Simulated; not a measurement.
The numbers below are computed, except where a source is named.
Pa5+, configuration [Rn]. Code: a radial shooting solver on a logarithmic mesh with Libxc functionals. Model: scalar-relativistic Kohn-Sham, r2SCAN, spin-unpolarised, spherical densities, finite nucleus; meta-GGA in the generalised Kohn-Sham scheme; Fermi nuclear charge, rms radius 5.6995 fm.

Normalised radial functions P(r) = r R(r), r in bohr:

```
   r/bohr * 6s (the largest magnitude, 0.958, reaches the edge; | marks zero)
0.0005525                             |*
0.0007488                             | *
 0.001023                             | *
 0.001386                             | *
 0.001894                             |  *
 0.002567                             |  *
 0.003507                             |   *
 0.004753                             |   *
 0.006493                             |   *
   0.0088                             |  *
  0.01202                             | *
  0.01629                             *
  0.02226                          *  |
  0.03017                        *    |
  0.04121                        *    |
  0.05585                           * |
   0.0763                             |  *
   0.1034                             |       *
   0.1413                             |    *
   0.1915                        *    |
   0.2616                  *          |
   0.3545                            *|
   0.4804                             |             *
   0.6564                             |           *
   0.8896                    *        |
    1.215  *                          |
    1.647    *                        |
     2.25                 *           |
    3.049                          *  |
    4.166                             *
    5.646                             *
    7.713                             *
```

6s: eigenvalue -96.757 eV, 5 radial nodes at r = 0.0157, 0.0644, 0.165, 0.365, 0.795 bohr, <r> = 1.46 bohr, 90 % of the charge inside 2.06 bohr.

Cost: the calculation behind this took 0.13 s of wall time on one thread (processor not recorded).
